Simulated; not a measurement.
Fl, 114 electrons, occupied as [Rn] 5f14 6d10 7s2 7p2 (a chosen configuration; the ground configuration is not known). All-electron calculation, scalar-relativistic Kohn-Sham, exchange-only B88, spin-polarised, spherical densities, finite nucleus; open shells are filled with parallel spins first (spin-orbit coupling, left out, can overturn this in heavy ions); Fermi nuclear charge, rms radius 6.1 fm (estimated from 0.836 A^(1/3) + 0.57 fm). Program: a radial shooting solver on a logarithmic mesh with Libxc functionals.

Local quantities along the radius. ELF = 1/(1 + alpha^2) is the electron localisation function; alpha = (tau - tau_W)/tau_unif compares the Pauli kinetic energy density with that of the uniform gas (summed over spins). tau is taken from the large components.

| r (bohr) | ELF | alpha |
|---|---|---|
| 0.0005166 | 1.000 | 0.01042 |
| 0.0006111 | 1.000 | 0.01174 |
| 0.0007172 | 1.000 | 0.01327 |
| 0.0008416 | 1.000 | 0.01513 |
| 0.0009955 | 1.000 | 0.01756 |
| 0.001168 | 1.000 | 0.02049 |
| 0.001371 | 0.999 | 0.02422 |
| 0.001622 | 0.999 | 0.02935 |
| 0.001903 | 0.999 | 0.03588 |
| 0.002233 | 0.998 | 0.04473 |
| 0.002642 | 0.997 | 0.05776 |
| 0.0031 | 0.994 | 0.07563 |
| 0.003638 | 0.990 | 0.1019 |
| 0.004304 | 0.980 | 0.1439 |
| 0.005051 | 0.959 | 0.2065 |
| 0.005927 | 0.915 | 0.3050 |
| 0.007011 | 0.820 | 0.4686 |
| 0.008228 | 0.669 | 0.7031 |
| 0.009656 | 0.496 | 1.008 |
| 0.01142 | 0.368 | 1.311 |
| 0.0134 | 0.333 | 1.414 |
| 0.01573 | 0.386 | 1.260 |
| 0.01861 | 0.518 | 0.9654 |
| 0.02184 | 0.654 | 0.7280 |
| 0.02562 | 0.739 | 0.5950 |
| 0.03031 | 0.753 | 0.5722 |
| 0.03557 | 0.686 | 0.6764 |
| 0.04174 | 0.533 | 0.9362 |
| 0.04938 | 0.376 | 1.288 |
| 0.05795 | 0.360 | 1.333 |
| 0.068 | 0.489 | 1.022 |
| 0.08044 | 0.649 | 0.7351 |
| 0.0944 | 0.692 | 0.6668 |
| 0.1108 | 0.591 | 0.8312 |
| 0.131 | 0.391 | 1.248 |
| 0.1538 | 0.355 | 1.347 |
| 0.1805 | 0.528 | 0.9455 |
| 0.2135 | 0.686 | 0.6762 |
| 0.2505 | 0.674 | 0.6958 |
| 0.294 | 0.482 | 1.038 |
| 0.3478 | 0.294 | 1.548 |
| 0.4081 | 0.417 | 1.183 |
| 0.4789 | 0.620 | 0.7824 |
| 0.5665 | 0.635 | 0.7578 |
| 0.6648 | 0.533 | 0.9359 |
| 0.7802 | 0.442 | 1.125 |
| 0.9229 | 0.456 | 1.092 |
| 1.083 | 0.530 | 0.9408 |
| 1.271 | 0.565 | 0.8766 |
| 1.503 | 0.544 | 0.9149 |
| 1.764 | 0.503 | 0.9938 |
| 2.07 | 0.462 | 1.079 |
| 2.449 | 0.423 | 1.168 |
| 2.874 | 0.401 | 1.223 |
| 3.373 | 0.410 | 1.200 |
| 3.99 | 0.439 | 1.131 |
| 4.682 | 0.434 | 1.143 |
| 5.495 | 0.359 | 1.335 |
| 6.5 | 0.219 | 1.888 |
| 7.628 | 0.094 | 3.113 |
| 8.951 | 0.027 | 6.046 |
| 10.59 | 0.005 | 14.61 |
| 12.43 | 0.001 | 41.20 |

On this mesh the ELF has minima near r = 0.013, 0.058, 0.15, 0.35, 0.78 bohr, which separate the shells, and maxima near 0.030 (0.75), 0.094 (0.69), 0.21 (0.69), 0.57 (0.64), 1.3 (0.57), 4.0 (0.44).

Run time: the run behind this took 0.49 s of wall time on one thread (processor not recorded).
